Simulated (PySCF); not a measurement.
## Finite-field polarisability of Al⁺ (aluminium, charge +1)

[Ne] 3s2, closed-shell 1S. Computed with PySCF 2.14 in ANO-RCC-VTZP (5s4p2d1f, 34 functions), with the spin-free X2C one-electron Hamiltonian (Gaussian nucleus). Frozen: [Ne]. Energy changes in a uniform field (μhartree):

```
axis  F (au)        HF       MP2      CCSD   CCSD(T)
   x  0.0028  -102.798   -99.815   -97.579   -97.579
   x  0.0056  -411.199  -399.274  -390.344  -390.344
```

(1) Derive α along x at CCSD(T) from the two fields.

(2) And the mean polarisability at each level?

The basis has no added diffuse functions, which lowers α.

Results:

(1) With ΔE = −αF²/2 − γF⁴/24, α = −(16 ΔE(F) − ΔE(2F))/(6F²) = 24.89 bohr³.

(2) HF 26.22, MP2 25.46, CCSD 24.89, CCSD(T) 24.89 bohr³.
